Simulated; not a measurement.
Sn(eta1-allyl)H3 (C3H8Sn). The state is a singlet with charge 0. Geometry r2SCAN-D4/def2-SVP.

```xyz
12

C     0.2753    0.7587    0.3820
C    -0.9530    0.5656   -0.4324
C    -2.1274    0.1001    0.0200
Sn    1.7389   -0.8099   -0.0403
H     0.7783    1.7134    0.1548
H     0.0653    0.7237    1.4633
H    -0.8638    0.8068   -1.5019
H    -2.2723   -0.1578    1.0757
H    -2.9814   -0.0352   -0.6496
H     2.0127   -0.8826   -1.7318
H     1.1074   -2.3087    0.4986
H     3.2200   -0.4741    0.7618
```

In the def2 sets Sn takes a core potential; there is no spin–orbit coupling. Another isomer (singlet) lies 0.06 eV lower at PBE0-D4/def2-TZVP; other spin states weren't run for this one.

(1) Estimate the orbital energies around the gap (eV) with LDA (SPW92)/def2-TZVP, PBE-D4/def2-SVP, r2SCAN-D4/def2-TZVP, r2SCANh-D4/def2-TZVP, PBE0-D4/def2-SVP.

Results:

(1) 
```
orbital  LDA (SPW92)/def2-TZVP  PBE-D4/def2-SVP  r2SCAN-D4/def2-TZVP  r2SCANh-D4/def2-TZVP  PBE0-D4/def2-SVP
 HOMO−5                  -9.45            -9.30                -9.76                -10.31            -10.85
 HOMO−4                  -8.50            -8.38                -8.80                 -9.33             -9.86
 HOMO−3                  -8.17            -7.96                -8.31                 -8.78             -9.27
 HOMO−2                  -7.78            -7.65                -8.05                 -8.49             -8.91
 HOMO−1                  -7.76            -7.64                -8.03                 -8.48             -8.89
   HOMO                  -5.99            -5.73                -5.98                 -6.37             -6.79
   LUMO                  -1.33            -0.89                -0.85                 -0.52              0.05
 LUMO+1                  -0.51             0.03                 0.12                  0.37              0.83
 LUMO+2                  -0.26             0.34                 0.30                  0.63              1.32
 LUMO+3                   0.20             0.65                 0.81                  1.06              1.44
 LUMO+4                   0.38             0.90                 1.03                  1.28              1.79
 LUMO+5                   1.11             1.74                 1.96                  2.20              2.65
```

Time and hardware: 5 timed runs behind this (inputs of 12 atoms) took 1 to 3.6 s of wall time each (median 1.2 s), on 2 threads of AMD EPYC 9R14. For example: PBE-D4/def2-SVP single point, 1 s; PBE0-D4/def2-SVP single point, 1.2 s; r2SCAN-D4/def2-TZVP single point, 3.3 s; r2SCANh-D4/def2-TZVP single point, 3.6 s. Launch command: `dft run in.yaml --threads 2 --pin off --events-out ev --progress --plain --max-ram 4352MiB`. Each time covers all that its run computed. The hosts were shared, and the program was a development build.
